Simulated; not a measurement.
Neutral meitnerium, 109 electrons, occupied as [Rn] 5f14 6d6.75 7s2 7p0.25 (fractional occupations, a model configuration).

Calculated with a radial shooting solver on a logarithmic mesh with Libxc functionals: Dirac Kohn-Sham, BP86, spin-unpolarised, spherical densities, finite nucleus; open shells fill j = l - 1/2 first; Fermi nuclear charge, rms radius 6.02 fm (estimated from 0.836 A^(1/3) + 0.57 fm).

Energy parts (eV):
| part | energy |
|---|---|
| total | -1196052.60 |
| kinetic | 1657164.59 |
| electron-nucleus | -3265843.17 |
| Hartree | 430825.58 |
| exchange-correlation | -18199.60 |

Orbitals (lengths in bohr, moments of r in powers of bohr; r(90%) holds 90 % of the orbital's charge):
[
 {"orbital": "1s1/2", "occ.": "2", "eigenvalue (eV)": "-177797.4", "r(90%)": "0.0196", "<r^2>": "0.0001552", "<r>": "0.01034", "<r^4>": "7.434e-08"},
 {"orbital": "2s1/2", "occ.": "2", "eigenvalue (eV)": "-35639.64", "r(90%)": "0.0684", "<r^2>": "0.002214", "<r>": "0.04245", "<r^4>": "9.091e-06"},
 {"orbital": "2p1/2", "occ.": "2", "eigenvalue (eV)": "-34687.90", "r(90%)": "0.0579", "<r^2>": "0.001442", "<r>": "0.03319", "<r^4>": "4.806e-06"},
 {"orbital": "2p3/2", "occ.": "4", "eigenvalue (eV)": "-25389.27", "r(90%)": "0.0751", "<r^2>": "0.002591", "<r>": "0.04605", "<r^4>": "0.00001328"},
 {"orbital": "3s1/2", "occ.": "2", "eigenvalue (eV)": "-9468.070", "r(90%)": "0.167", "<r^2>": "0.01456", "<r>": "0.1121", "<r^4>": "0.0003260"},
 {"orbital": "3p1/2", "occ.": "2", "eigenvalue (eV)": "-9003.904", "r(90%)": "0.159", "<r^2>": "0.01276", "<r>": "0.1038", "<r^4>": "0.0002645"},
 {"orbital": "3p3/2", "occ.": "4", "eigenvalue (eV)": "-6770.376", "r(90%)": "0.190", "<r^2>": "0.01873", "<r>": "0.1267", "<r^4>": "0.0005502"},
 {"orbital": "3d3/2", "occ.": "4", "eigenvalue (eV)": "-6039.364", "r(90%)": "0.168", "<r^2>": "0.01375", "<r>": "0.1082", "<r^4>": "0.0003331"},
 {"orbital": "3d5/2", "occ.": "6", "eigenvalue (eV)": "-5644.522", "r(90%)": "0.177", "<r^2>": "0.01528", "<r>": "0.1145", "<r^4>": "0.0004025"},
 {"orbital": "4s1/2", "occ.": "2", "eigenvalue (eV)": "-2655.528", "r(90%)": "0.345", "<r^2>": "0.06565", "<r>": "0.2407", "<r^4>": "0.006166"},
 {"orbital": "4p1/2", "occ.": "2", "eigenvalue (eV)": "-2430.199", "r(90%)": "0.343", "<r^2>": "0.06387", "<r>": "0.2364", "<r^4>": "0.005974"},
 {"orbital": "4p3/2", "occ.": "4", "eigenvalue (eV)": "-1801.212", "r(90%)": "0.402", "<r^2>": "0.08821", "<r>": "0.2786", "<r^4>": "0.01125"},
 {"orbital": "4d3/2", "occ.": "4", "eigenvalue (eV)": "-1448.817", "r(90%)": "0.399", "<r^2>": "0.08419", "<r>": "0.2703", "<r^4>": "0.01078"},
 {"orbital": "4d5/2", "occ.": "6", "eigenvalue (eV)": "-1344.273", "r(90%)": "0.415", "<r^2>": "0.09123", "<r>": "0.2818", "<r^4>": "0.01259"},
 {"orbital": "4f5/2", "occ.": "6", "eigenvalue (eV)": "-881.0602", "r(90%)": "0.399", "<r^2>": "0.07904", "<r>": "0.2615", "<r^4>": "0.01059"},
 {"orbital": "4f7/2", "occ.": "8", "eigenvalue (eV)": "-850.6699", "r(90%)": "0.406", "<r^2>": "0.08216", "<r>": "0.2669", "<r^4>": "0.01139"},
 {"orbital": "5s1/2", "occ.": "2", "eigenvalue (eV)": "-664.2967", "r(90%)": "0.675", "<r^2>": "0.2572", "<r>": "0.4793", "<r^4>": "0.09197"},
 {"orbital": "5p1/2", "occ.": "2", "eigenvalue (eV)": "-565.3004", "r(90%)": "0.693", "<r^2>": "0.2683", "<r>": "0.4884", "<r^4>": "0.1016"},
 {"orbital": "5p3/2", "occ.": "4", "eigenvalue (eV)": "-389.6084", "r(90%)": "0.812", "<r^2>": "0.3687", "<r>": "0.5730", "<r^4>": "0.1919"},
 {"orbital": "5d3/2", "occ.": "4", "eigenvalue (eV)": "-245.0510", "r(90%)": "0.882", "<r^2>": "0.4231", "<r>": "0.6108", "<r^4>": "0.2637"},
 {"orbital": "5d5/2", "occ.": "6", "eigenvalue (eV)": "-219.7975", "r(90%)": "0.920", "<r^2>": "0.4602", "<r>": "0.6372", "<r^4>": "0.3125"},
 {"orbital": "5f5/2", "occ.": "6", "eigenvalue (eV)": "-52.2512", "r(90%)": "1.17", "<r^2>": "0.6914", "<r>": "0.7681", "<r^4>": "0.8336"},
 {"orbital": "5f7/2", "occ.": "8", "eigenvalue (eV)": "-47.3387", "r(90%)": "1.20", "<r^2>": "0.7280", "<r>": "0.7877", "<r^4>": "0.9319"},
 {"orbital": "6s1/2", "occ.": "2", "eigenvalue (eV)": "-111.3502", "r(90%)": "1.42", "<r^2>": "1.121", "<r>": "1.003", "<r^4>": "1.778"},
 {"orbital": "6p1/2", "occ.": "2", "eigenvalue (eV)": "-77.4972", "r(90%)": "1.54", "<r^2>": "1.310", "<r>": "1.081", "<r^4>": "2.493"},
 {"orbital": "6p3/2", "occ.": "4", "eigenvalue (eV)": "-44.0832", "r(90%)": "1.91", "<r^2>": "1.985", "<r>": "1.329", "<r^4>": "5.853"},
 {"orbital": "6d3/2", "occ.": "4", "eigenvalue (eV)": "-7.6710", "r(90%)": "2.90", "<r^2>": "4.186", "<r>": "1.886", "<r^4>": "32.62"},
 {"orbital": "6d5/2", "occ.": "2.75", "eigenvalue (eV)": "-5.4619", "r(90%)": "3.23", "<r^2>": "5.082", "<r>": "2.067", "<r^4>": "50.35"},
 {"orbital": "7s1/2", "occ.": "2", "eigenvalue (eV)": "-8.4690", "r(90%)": "3.95", "<r^2>": "8.192", "<r>": "2.687", "<r^4>": "106.0"},
 {"orbital": "7p1/2", "occ.": "0.25", "eigenvalue (eV)": "-2.7912", "r(90%)": "5.44", "<r^2>": "14.79", "<r>": "3.561", "<r^4>": "393.4"},
 {"orbital": "7p3/2", "occ.": "0", "eigenvalue (eV)": "-0.9343", "r(90%)": "8.24", "<r^2>": "32.36", "<r>": "5.179", "<r^4>": "2169"}
]

The highest occupied level is 7p1/2 at -2.791 eV. Summed over all electrons, <r^2> = 83.47 bohr^2, which gives a Langevin (diamagnetic) susceptibility term of -66.1 x 10^-6 cm^3/mol.

Cost: the run behind this took 0.32 s on one thread (processor not recorded).
